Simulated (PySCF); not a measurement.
Someone meant to run PySCF with TPSS/6-31G on CH$_{7}$OPSi (SMILES CO[SiH2]P), singlet, geometry from GFN2-xTB.

Input for PySCF:
```python
from pyscf import gto, scf, dft

mol = gto.M(
    atom='''
Si    0.207554    0.921804   -0.175013
P     1.428067   -0.834593    0.520712
O    -1.252713    0.397402   -0.641000
C    -2.083623   -0.536788   -0.019842
H     0.617692    1.576908   -1.408236
H     0.138434    1.836850    0.971345
H     2.605361   -0.126244    0.654069
H     1.763590   -1.280709   -0.745501
H    -2.653764   -0.062435    0.782609
H    -2.773922   -0.927534   -0.768641
H    -1.500713   -1.361671    0.400901
''',
    basis='6-31g',
    charge=0,
    spin=0,
    verbose=4,
)

mf = dft.RKS(mol)
mf.xc = 'tpss,lyp'
mf.kernel()
```

The log (banner, timings and long lists left out):

```
PySCF version 2.14.0

[INPUT] verbose = 4
[INPUT] num. atoms = 11
[INPUT] num. electrons = 50
[INPUT] charge = 0
[INPUT] spin (= nelec alpha-beta = 2S) = 0
[INPUT] symmetry False subgroup None
[INPUT] Mole.unit = angstrom
[INPUT] Symbol           X                Y                Z      unit          X                Y                Z       unit  Magmom
[INPUT]  1 Si     0.207554000000   0.921804000000  -0.175013000000 AA    0.392220216058   1.741957100529  -0.330726638239 Bohr   0.0
[INPUT]  2 P      1.428067000000  -0.834593000000   0.520712000000 AA    2.698655517529  -1.577152195479   0.984003069775 Bohr   0.0
[INPUT]  3 O     -1.252713000000   0.397402000000  -0.641000000000 AA   -2.367284482682   0.750980941354  -1.211314445846 Bohr   0.0
[INPUT]  4 C     -2.083623000000  -0.536788000000  -0.019842000000 AA   -3.937476816845  -1.014382306953  -0.037495945764 Bohr   0.0
[INPUT]  5 H      0.617692000000   1.576908000000  -1.408236000000 AA    1.167268709335   2.979924243636  -2.661180358753 Bohr   0.0
[INPUT]  6 H      0.138434000000   1.836850000000   0.971345000000 AA    0.261602346328   3.471143431907   1.835576022466 Bohr   0.0
[INPUT]  7 H      2.605361000000  -0.126244000000   0.654069000000 AA    4.923418745623  -0.238566584870   1.236011276568 Bohr   0.0
[INPUT]  8 H      1.763590000000  -1.280709000000  -0.745501000000 AA    3.332702096022  -2.420189255266  -1.408792715589 Bohr   0.0
[INPUT]  9 H     -2.653764000000  -0.062435000000   0.782609000000 AA   -5.014887159230  -0.117985050587   1.478916672620 Bohr   0.0
[INPUT] 10 H     -2.773922000000  -0.927534000000  -0.768641000000 AA   -5.241952870906  -1.752785231222  -1.452520978112 Bohr   0.0
[INPUT] 11 H     -1.500713000000  -1.361671000000   0.400901000000 AA   -2.835936561574  -2.573185261763   0.757593093064 Bohr   0.0

nuclear repulsion = 226.795738411366
number of shells = 38
number of NR pGTOs = 164
number of NR cGTOs = 58
basis = 6-31g
ecp = {}

******** <class 'pyscf.dft.rks.RKS'> ********
method = RKS
initial guess = minao
damping factor = 0
level_shift factor = 0
DIIS = <class 'pyscf.scf.diis.CDIIS'>
diis_start_cycle = 1
diis_space = 8
diis_damp = 0
SCF conv_tol = 1e-09
SCF conv_tol_grad = None
SCF max_cycles = 50
direct_scf = True
direct_scf_tol = 1e-13
XC library pyscf.dft.libxc version 7.1.2
    S. Lehtola, C. Steigemann, M. J. T. Oliveira, and M. A. L. Marques,  SoftwareX 7, 1–5 (2018)
XC functionals = tpss,lyp
    J. Tao, J. P. Perdew, V. N. Staroverov, and G. E. Scuseria,  Phys. Rev. Lett. 91, 146401 (2003)
    J. P. Perdew, J. Tao, V. N. Staroverov, and G. E. Scuseria,  J. Chem. Phys. 120, 6898 (2004)
    C. Lee, W. Yang, and R. G. Parr,  Phys. Rev. B 37, 785 (1988)
    B. Miehlich, A. Savin, H. Stoll, and H. Preuss,  Chem. Phys. Lett. 157, 200 (1989)
radial grids:
    Treutler-Ahlrichs [JCP 102, 346 (1995); DOI:10.1063/1.469408] (M4) radial grids

becke partition: Becke, JCP 88, 2547 (1988); DOI:10.1063/1.454033
pruning grids: <function nwchem_prune>
grids dens level: 3
symmetrized grids: False
atomic radii adjust function: <function treutler_atomic_radii_adjust>
small_rho_cutoff = 0
Set gradient conv threshold to 3.16228e-05
Initial guess from minao.
tot grids = 135216
init E= -748.623788479334
  HOMO = -0.27064392042298  LUMO = -0.0331005354806602  gap/eV = 6.46388
cycle= 1 E= -748.262418883872  delta_E= 0.361  |g|= 0.779  |ddm|= 2.99
  HOMO = -0.0657754933693357  LUMO = 0.00593154454057632  gap/eV = 1.95125
cycle= 2 E= -747.485328239254  delta_E= 0.777  |g|= 2.04  |ddm|= 4.45
  HOMO = -0.202224789377234  LUMO = -0.00489957239768257  gap/eV = 5.36949
cycle= 3 E= -748.381502347489  delta_E= -0.896  |g|= 0.131  |ddm|= 3.93
  HOMO = -0.220809714274075  LUMO = -0.00428518234401087  gap/eV = 5.89193
cycle= 4 E= -748.385020107596  delta_E= -0.00352  |g|= 0.0951  |ddm|= 0.428
  HOMO = -0.216292181141765  LUMO = -0.00604524174031718  gap/eV = 5.72111
cycle= 5 E= -748.388537061577  delta_E= -0.00352  |g|= 0.0112  |ddm|= 0.184
  HOMO = -0.2171545028545  LUMO = -0.00550303199723778  gap/eV = 5.75933
cycle= 6 E= -748.388584467356  delta_E= -4.74e-05  |g|= 0.00233  |ddm|= 0.0275
  HOMO = -0.217020070053862  LUMO = -0.00539697619869872  gap/eV = 5.75856
cycle= 7 E= -748.388586162298  delta_E= -1.69e-06  |g|= 0.00064  |ddm|= 0.00439
  HOMO = -0.217041416428673  LUMO = -0.00543635238523521  gap/eV = 5.75807
cycle= 8 E= -748.388586288924  delta_E= -1.27e-07  |g|= 0.000175  |ddm|= 0.00122
  HOMO = -0.217058642323894  LUMO = -0.00544307018895229  gap/eV = 5.75835
cycle= 9 E= -748.388586299132  delta_E= -1.02e-08  |g|= 2.18e-05  |ddm|= 0.00031
  HOMO = -0.21705825668888  LUMO = -0.0054397233414476  gap/eV = 5.75843
cycle= 10 E= -748.388586299356  delta_E= -2.24e-10  |g|= 6.27e-06  |ddm|= 7.54e-05
  HOMO = -0.217058542471565  LUMO = -0.00544092778303784  gap/eV = 5.75841
Extra cycle  E= -748.38858629936  delta_E= -4.32e-12  |g|= 6.1e-06  |ddm|= 3.12e-05
converged SCF energy = -748.38858629936
```

Q: Why isn't this the intended calculation, and what should change?

A: The correlation part of another functional was typed. The run ends without an error, but with the wrong result: -748.38859 Eh against -748.31110 Eh for the correct input (-48.62 kcal/mol). Signs: functional in use tpss,lyp in place of tpss. Mend: 'tpss'.
```diff
 mf = dft.RKS(mol)
-mf.xc = 'tpss,lyp'
+mf.xc = 'tpss'
 mf.kernel()
```
